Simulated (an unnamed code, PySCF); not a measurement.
Gas-phase reaction 2 R1 → P1, each structure at its B3LYP-D3(BJ)/def2-TZVP stationary point, reached from a drawn start (curvature not checked).
R1, Br2Ni (SMILES [Br][Ni][Br]) (charge 0, multiplicity 3):
| atom | x (Å) | y (Å) | z (Å) |
|---|---|---|---|
| Ni | 0.0000 | 0.0000 | -0.0008 |
| Br | 2.2178 | -0.0037 | 0.0087 |
| Br | -2.2177 | 0.0037 | -0.0080 |
P1, Br4Ni2 (SMILES [Br][Ni]1<-[Br][Ni]([Br])<-[Br]1) (charge 0, multiplicity 5):
```xyz
6

Ni     1.63641     0.00284    -0.30161
Ni    -1.63752    -0.00641    -0.29581
Br    -0.00562     1.78099    -0.31820
Br     0.00461    -1.78468    -0.29974
Br     3.68975     0.01279     0.60115
Br    -3.68764    -0.00543     0.61421
```

```
level                        reaction energy (eV)  cost
---------------------------  --------------------  ----
HF/def2-TZVPP                              -1.003     -
SVWN5/def2-TZVPP                           -1.557  ×0.8
BLYP/def2-TZVPP                            -0.755    ×1
revPBE-D4/def2-TZVPP                       -1.230    ×1
B97M-V/def2-TZVPP                          -1.302    ×7
B3LYP-D3(BJ)/def2-TZVPP                    -1.353    ×3
PBE0-D3(BJ)/def2-TZVPP                     -1.471    ×2
PBE0-D4/def2-TZVPP                         -1.467    ×2
CAM-B3LYP/def2-TZVPP                       -1.200    ×3
CAM-B3LYP-D3(BJ)/def2-TZVPP                -1.395    ×3
MP2/def2-SVP                               -1.506     -
SCS-MP2/def2-TZVPP                         -1.304     -
CCSD/def2-SVP                              -1.437     -
CCSD(T)/def2-SVP                           -1.452    ×4
```

P less R. No zero-point or thermal terms; open shells are unrestricted; no spin–orbit coupling. One arrangement of each flexible species, with no search for the lowest. The spin states of the d-block species are the ones drawn and need not be the lowest.

Correlated levels freeze the cores. In cc and def2 sets filled d and f shells under p-block atoms count as core.

Run with the unnamed code (Gaussian basis) for Hartree–Fock, density functionals and correlated methods; PySCF for the D3/D4 terms. No computed number here is a measurement.

Costs are rough ratios of core time to PBE/def2-TZVPP (about 4 min over the structures, on one shared machine); a dash marks a level with no comparable run of its own.

The unnamed code is a quantum-chemistry and plane-wave program.
